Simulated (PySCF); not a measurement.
Frontier orbitals and the lowest excitations

Compound: C4H10FNSi.
Cartesian coordinates in Å at the GFN2-xTB level; atoms count from 1:
```
atom  x, y, z in Å
C1    -1.657    0.999   -1.005
C2    -1.156    0.294    0.001
C3    -1.710   -1.054    0.357
Si4    0.288    0.910    1.047
F5    -0.037    0.729    2.621
N6     1.598   -0.170    0.820
C7     2.181   -0.487   -0.463
H8    -2.479    0.638   -1.606
H9    -1.270    1.969   -1.270
H10   -2.078   -1.039    1.381
H11   -0.925   -1.806    0.304
H12   -2.523   -1.339   -0.308
H13    0.517    2.345    0.902
H14    2.270   -0.248    1.570
H15    1.400   -0.451   -1.220
H16    2.604   -1.493   -0.443
H17    2.970    0.215   -0.750
```

Computed, not measured: TDDFT CAM-B3LYP/def2-SVPD, vertical, gas phase, core orbitals frozen in the response in PySCF.

Frontier orbitals with the atoms that hold most of them (Löwdin shares over 4%, at most four atoms; ? is withheld):

| orbital | ε (eV) | atoms |
| --- | --- | --- |
| LUMO+2 | 1.64 | Si4 27%, F5 13%, H13 10%, H14 8% |
| LUMO+1 | 1.24 | C7 20%, Si4 14%, C1 10%, C3 8% |
| LUMO | 0.73 | C1 30%, C2 25%, Si4 12%, H8 6% |
| HOMO | ? | ? |
| HOMO-1 | -9.10 | ? |
| HOMO-2 | -10.12 | C2 28%, Si4 18%, C3 12%, C1 9% |
| HOMO-3 | -11.48 | N6 20%, Si4 17%, F5 16%, H13 14% |

Problem. Give the leading atoms of the HOMO.

Solution. N6 (bonded to C, Si and H) 56%; C7 (bonded to N and 3 H) 12%; Si4 (bonded to C, F, N and H) 9%; H17 (bonded to C) 6%.

Problem. Which atoms hold the HOMO-1, and with what shares?

Solution. C1 (bonded to C and 2 H) 37%; C2 (bonded to 2 C and Si) 35%; C3 (bonded to C and 3 H) 9%.

Problem. What is the HOMO energy, and the HOMO–LUMO gap?

Solution. ε(HOMO) = -8.40 eV; the gap is 9.13 eV (0.3355 hartree).

Problem. The HOMO–LUMO gap is 9.13 eV. Where does the response calculation put the lowest singlet, and from which orbitals?

Solution. S1 is at 5.91 eV (f = 0.0029), 3.22 eV below the gap, made of HOMO→LUMO (84%). Without the coupling terms of the response equations the lowest excitation would equal the gap.

Problem. Give energy, strength and leading configuration of S1 and S4, and follow the Löwdin shares of the leading atoms from the occupied to the empty orbital.

Solution. 
- S1 (5.91 eV, f 0.0029), HOMO→LUMO (84%): N6 56% → at most 6%, C7 12% → at most 6%, C1 at most 6% → 30%, C2 at most 6% → 25%
- S4 (7.00 eV, f 0.286), HOMO-1→LUMO (85%): C1 37% → 30%, C2 35% → 25%

Time: 2.3 min (grids of density and orbitals included); peak memory 1.0 GiB. Hardware: one thread, Intel Xeon at 2.50 GHz (x86_64), no GPU (shared host).

One conformer stands for the species.
